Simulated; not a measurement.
Species: Pu V. Configuration: [Rn] 5f4.

All-electron calculation, scalar-relativistic Kohn-Sham, BLYP, spin-unpolarised, spherical densities, finite nucleus; Fermi nuclear charge, rms radius 5.8948 fm. Program: a radial shooting solver on a logarithmic mesh with Libxc functionals.

Energy parts (eV):
part                       energy
total                  -804033.38
kinetic                 952884.18
electron-nucleus      -2038125.46
Hartree                 294550.28
exchange-correlation    -13342.38

Orbitals (lengths in bohr, moments of r in powers of bohr; r(max) is where P^2 peaks):
\begin{tabular}{lrrrr}
orbital & occ. & eigenvalue (eV) & <r> & r(max) \\ \hline
1s & 2 & -122228.2 & 0.01322 & 0.007817 \\
2s & 2 & -23080.68 & 0.05549 & 0.04673 \\
2p & 6 & -19051.98 & 0.05199 & 0.04016 \\
3s & 2 & -5900.533 & 0.1432 & 0.1324 \\
3p & 6 & -4787.433 & 0.1479 & 0.1357 \\
3d & 10 & -3849.738 & 0.1347 & 0.1110 \\
4s & 2 & -1553.875 & 0.3094 & 0.2945 \\
4p & 6 & -1190.353 & 0.3341 & 0.3157 \\
4d & 10 & -834.3466 & 0.3462 & 0.3185 \\
4f & 14 & -461.0622 & 0.3404 & 0.2754 \\
5s & 2 & -380.9717 & 0.6388 & 0.6083 \\
5p & 6 & -267.0132 & 0.7194 & 0.6765 \\
5d & 10 & -149.4799 & 0.8382 & 0.7610 \\
6s & 2 & -89.3083 & 1.379 & 1.277 \\
6p & 6 & -60.6268 & 1.664 & 1.512 \\
5f & 4 & -42.8745 & 1.228 & 0.9665 \\
\end{tabular}

The highest occupied level is 5f at -42.874 eV. For comparison, the ionisation energy in NIST's Atomic Spectra Database is 49 eV (theoretical). In exact Kohn-Sham theory the highest level is minus the ionisation energy, but local and semilocal functionals leave it too shallow, through self-interaction and a potential that decays too fast; potentials with the right tail come closer. The electron density at the nucleus is 8.029e+06 e/bohr^3 (large components only). Summed over all electrons, <r^2> = 47.04 bohr^2, which gives a Langevin (diamagnetic) susceptibility term of -37.3 x 10^-6 cm^3/mol. The density falls to 0.001 e/bohr^3 at r = 3.37 bohr.

Beside tabulated values, note that spin-unpolarised runs miss the spin-polarisation part of the exchange energy of open shells, and scalar-relativistic runs lack spin-orbit coupling.

The run behind this took 0.17 s of wall time on one thread (processor not recorded).
